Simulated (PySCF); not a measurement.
A PySCF script (with the pyscf-properties extension) for the NMR shieldings of SMILES CO/C=C\C([SiH3])([SiH3])[SeH], C4H12OSeSi2, on a GFN2-xTB geometry:

```python
import basis_set_exchange as bse
import numpy as np
from pyscf import gto, dft
from pyscf.prop import nmr

atoms = """
C     3.146525   -1.110927    0.056287
O     1.798863   -0.762206   -0.129747
C     1.528555    0.577202   -0.217044
C     0.285482    1.035126   -0.123411
C    -0.929651    0.216438    0.085891
Si   -2.093950    1.076795    1.333509
Si   -1.686021   -0.211426   -1.620793
Se   -0.459493   -1.569931    0.877326
H     3.180839   -2.198177    0.092008
H     3.759210   -0.752570   -0.778419
H     3.540786   -0.705772    0.994448
H     2.380593    1.228028   -0.370465
H     0.125046    2.096858   -0.244019
H    -2.397978    2.412099    0.811302
H    -1.407135    1.177233    2.620756
H    -3.322824    0.292640    1.464357
H    -2.047217    1.043194   -2.289230
H    -0.679930   -0.929680   -2.396948
H    -2.877604   -1.032585   -1.404212
H    -1.849244   -1.871660    1.235370
"""
names = dict.fromkeys(["C", "O", "Si", "Se", "H"], "pcSseg-1")
basis = {el: gto.basis.parse(bse.get_basis(n, elements=[el], fmt="nwchem")) for el, n in names.items()}
mol = gto.M(atom=atoms, basis=basis, charge=0, verbose=0)
mf = dft.RKS(mol, xc="PBE0")
mf.grids.level = 2
mf.grids.alignment = dft.numint.BLKSIZE   # the property module wants whole blocks of grid points
mf.conv_tol = 1e-9
mf.kernel()

calc = nmr.RKS(mf)   # GIAO
C = mf.mo_coeff
Co = C[:, mf.mo_occ > 0]
resp = mf.gen_response(singlet=True, hermi=2)
def vind(x):   # induced exchange potential for any number of trial vectors
    d = np.einsum("pi,xij,qj->xpq", C, 2 * x.reshape(-1, C.shape[1], Co.shape[1]), Co, optimize=True)
    return np.einsum("xpq,pi,qj->xij", resp(d - d.transpose(0, 2, 1)), C, Co, optimize=True).ravel()
mo1, _ = nmr.rhf.solve_mo1(calc, with_cphf=vind)
sigma = calc.kernel(mo1)
for i, s in enumerate(sigma):   # ppm
    print("%2d %-2s %9.2f" % (i, mol.atom_pure_symbol(i), np.trace(s) / 3))
```

Problem. What are the results?

Solution. 
```
 0 C     128.89
 1 O     239.21
 2 C      34.75
 3 C      75.13
 4 C     170.60
 5 Si    400.79
 6 Si    408.43
 7 Se   1659.66
 8 H      27.68
 9 H      28.04
10 H      28.26
11 H      25.66
12 H      26.84
13 H      27.32
14 H      27.52
15 H      27.76
16 H      27.33
17 H      27.55
18 H      27.64
19 H      29.21
```

These numbers come from an equivalent density-fitted implementation of the same equations, which agrees with the script to about 0.01 ppm for H and up to a few tenths of a ppm for heavy atoms, so last digits may differ.

Relativistic effects, spin–orbit coupling among them, are left out; they matter for Se and for the light atoms bonded to it.

Size and cost of the density-fitted run: 234 basis functions, 58 s wall time on 1 thread of an Arm Neoverse V1, shared host; peak memory 1.1 GiB.
